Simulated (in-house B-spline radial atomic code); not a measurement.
Ds⁴⁺. Computed with a B-spline radial atomic code. Model: all-electron spherical atom, spin shells full or empty, radial basis limit, no spin-orbit coupling, Breit or QED, empty-state partial waves extrapolated as (l+1/2)^-4, RPA, G0W0 and static COHSEX of the highest shell as one setting changes (uncorrelated shells keep exact exchange).

Configuration taken from the isoelectronic series.

Empty levels are discrete states of a finite basis, so the steps are uneven.

Without the two-electron picture change, core correlation of heavy ions comes too large.

Given: element Ds; charge 4; filled core Rn; hamiltonian one-electron scalar X2C; mean-field start Hartree-Fock; highest l of empty states 9; nuclear rms radius 6.0522 fm; lowest nl shells left uncorrelated 16; highest mean-field shell 7s up; box radius 11.96 bohr.

Shell: 5f 7 7, 6d 5 0, 7s 1 0 (electrons up and down).

```csv
highest empty level kept (hartree),RPA correlation energy (hartree),G0W0 level (eV),G0W0 minus most complete (meV),COHSEX level (eV),linearised minus solved G0W0 (meV)
8.33,-0.12669,-52.848,64.1,-53.811,0
16.67,-0.13583,-52.894,17.5,-53.925,0
29.17,-0.13909,-52.906,5.3,-53.958,0
50,-0.14048,-52.91,1.4,-53.968,0
83.33,-0.14065,-52.911,0.5,-53.971,0
150,-0.14072,-52.911,0.2,-53.972,0
250,-0.14074,-52.912,0.1,-53.972,0
500,-0.14076,-52.912,0,-53.973,0
1000,?,?,?,?,?
2083.3,?,?,?,?,?
5000,-0.14076,-52.912,0,-53.973,0
16667,-0.14076,-52.912,0,-53.973,0
```

Question: What follows for highest empty level kept = 1000?

Answer: RPA correlation energy -0.14076 hartree; G0W0 level -52.912 eV; G0W0 minus most complete 0 meV; COHSEX level -53.973 eV; linearised minus solved G0W0 0 meV.

Question: What follows for highest empty level kept = 2083.3?

Answer: RPA correlation energy -0.14076 hartree; G0W0 level -52.912 eV; G0W0 minus most complete 0 meV; COHSEX level -53.973 eV; linearised minus solved G0W0 0 meV.

Time and hardware: 12 timed runs behind this took 2 to 2.4 s of wall time each (median 2.2 s), on one thread of Arm Neoverse N1. The hosts were shared with other jobs, which can slow a run.
